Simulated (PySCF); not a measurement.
C$_{4}$H$_{14}$B$_{2}$, singlet, at a GFN2-xTB geometry; M062X/STO-3G in PySCF.

The PySCF input:
```python
from pyscf import gto, scf, dft

mol = gto.Mole()
mol.atom = '''
    B     0.92298698   -0.01271964   -0.00072421
    B    -0.92298698    0.01271964    0.00072421
    H     0.01321611    0.95939326   -0.00668840
    C     1.76717295   -0.01484870    1.36197088
    H     2.40576527   -0.89396417    1.43093355
    H     1.14819008   -0.00009016    2.25586230
    H     2.42975092    0.84721944    1.41879491
    C     1.76477195   -0.03382487   -1.36474219
    H     2.40325262   -0.91382284   -1.42258707
    H     2.42723826    0.82736077   -1.43472571
    H     1.14421571   -0.03150138   -2.25766101
    H    -0.01321611   -0.95939326    0.00668840
    C    -1.76477195    0.03382487    1.36474219
    H    -2.42723826   -0.82736077    1.43472571
    H    -2.40325262    0.91382284    1.42258707
    H    -1.14421571    0.03150138    2.25766101
    C    -1.76717295    0.01484870   -1.36197088
    H    -2.42975092   -0.84721944   -1.41879491
    H    -1.14819008    0.00009016   -2.25586230
    H    -2.40576527    0.89396417   -1.43093355
'''
mol.basis = 'sto-3g'
mol.verbose = 4
mol.build()

mf = dft.RKS(mol)
mf.xc = 'm062x'
mf.grids.prune = None
mf.kernel()
```

Q: Predict the main parts of the log of this PySCF run.

A: 
```
PySCF version 2.14.0

[INPUT] verbose = 4
[INPUT] num. atoms = 20
[INPUT] num. electrons = 48
[INPUT] charge = 0
[INPUT] spin (= nelec alpha-beta = 2S) = 0
[INPUT] symmetry False subgroup None
[INPUT] Mole.unit = angstrom
[INPUT] Symbol           X                Y                Z      unit          X                Y                Z       unit  Magmom
[...]
nuclear repulsion = 222.667930659096
number of shells = 32
number of NR pGTOs = 132
number of NR cGTOs = 44
basis = sto-3g
ecp = {}

******** <class 'pyscf.dft.rks.RKS'> ********
method = RKS
initial guess = minao
damping factor = 0
level_shift factor = 0
DIIS = <class 'pyscf.scf.diis.CDIIS'>
diis_start_cycle = 1
diis_space = 8
diis_damp = 0
SCF conv_tol = 1e-09
SCF conv_tol_grad = None
SCF max_cycles = 50
direct_scf = True
direct_scf_tol = 1e-13
XC library pyscf.dft.libxc version 7.1.2
    S. Lehtola, C. Steigemann, M. J. T. Oliveira, and M. A. L. Marques,  SoftwareX 7, 1–5 (2018)
XC functionals = m062x
    Y. Zhao and D. G. Truhlar,  Theor. Chem. Acc. 120, 215 (2008)
    Y. Zhao and D. G. Truhlar,  Theor. Chem. Acc. 120, 215 (2008)
radial grids:
    Treutler-Ahlrichs [JCP 102, 346 (1995); DOI:10.1063/1.469408] (M4) radial grids

becke partition: Becke, JCP 88, 2547 (1988); DOI:10.1063/1.454033
pruning grids: None
grids dens level: 3
symmetrized grids: False
atomic radii adjust function: <function treutler_atomic_radii_adjust>
small_rho_cutoff = 0
Set gradient conv threshold to 3.16228e-05
Initial guess from minao.
tot grids = 347304
init E= -208.552902578258
[...]
cycle= 1 E= -208.006146449069  delta_E= 0.547  |g|= 0.32  |ddm|= 4.85
[...]
cycle= 2 E= -208.033952462389  delta_E= -0.0278  |g|= 0.165  |ddm|= 0.671
[...]
cycle= 3 E= -208.042375954333  delta_E= -0.00842  |g|= 0.0199  |ddm|= 0.236
[...]
cycle= 4 E= -208.042534482559  delta_E= -0.000159  |g|= 0.00201  |ddm|= 0.0388
[...]
cycle= 5 E= -208.042536179832  delta_E= -1.7e-06  |g|= 0.000295  |ddm|= 0.00376
[...]
cycle= 6 E= -208.042536222511  delta_E= -4.27e-08  |g|= 2.38e-05  |ddm|= 0.00059
[...]
cycle= 7 E= -208.04253622291  delta_E= -3.99e-10  |g|= 2.3e-06  |ddm|= 6.35e-05
[...]
Extra cycle  E= -208.042536222913  delta_E= -3.13e-12  |g|= 4.9e-07  |ddm|= 4.7e-06
converged SCF energy = -208.042536222913
```
